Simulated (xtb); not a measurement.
F5Ta, triplet, geometry from GFN2-xTB (such geometries of metal compounds can be far from the true shape) (an excited state with one long Ta–F bond; the ground state of d0 TaF5 is a closed-shell singlet); GFN2-xTB with ALPB(water) (xtb).

A correct input:

Input for xtb:
```
$ xtb mol.xyz --gfn 2 --chrg 0 --uhf 2 --alpb water --json

# file mol.xyz
6

Ta     0.14928077     0.14534800    -0.05802222
F      1.29439742    -0.62143800     1.14292204
F     -1.06086421     0.84881883    -1.23369136
F     -0.48460091     1.24980668     1.25342167
F      0.71813412    -1.02242585    -1.34419099
F     -1.67789932    -1.63369544     0.65216329
```

It converges to -25.80480 Eh.

Edit:
```diff
-$ xtb mol.xyz --gfn 2 --chrg 0 --uhf 2 --alpb water --json
+$ xtb mol.xyz --gfn 2 --chrg 0 --uhf 3 --alpb water --json
```

Q: Predict the outcome of the edited job.

A: --uhf was given the multiplicity, not the number of unpaired electrons. The program accepts it and gives the same energy as the correct input, -25.80480 Eh, so here the slip does no harm.

Edit:
```diff
-F      0.71813412    -1.02242585    -1.34419099
+Ff     0.71813412   -1.02242585   -1.34419099
```

Q: Predict the outcome of the edited job.

A: The element symbol of atom 5 was typed as Ff. The program stops before any SCF cycle: `-1- Error: Cannot map symbol to atomic number`.

Edit:
```diff
-$ xtb mol.xyz --gfn 2 --chrg 0 --uhf 2 --alpb water --json
+$ xtb mol.xyz --gfn 2 --chrg 0 --uhf 2 --alpb water --charge=0 --json
```

Q: What does the program do after this edit?

A: An option is misspelt. The program ignores the option; the run is otherwise unchanged.

Edit:
```diff
-$ xtb mol.xyz --gfn 2 --chrg 0 --uhf 2 --alpb water --json
+$ xtb mol.xyz --gfn 2 --chrg 0 --uhf 2 --alpb accetone --json
```

Q: What does the program do after this edit?

A: The solvent name is misspelt. The program stops before any SCF cycle: `-1- solv_model_loadInternalParam: solvent: 'accetone' is not parametrized`.
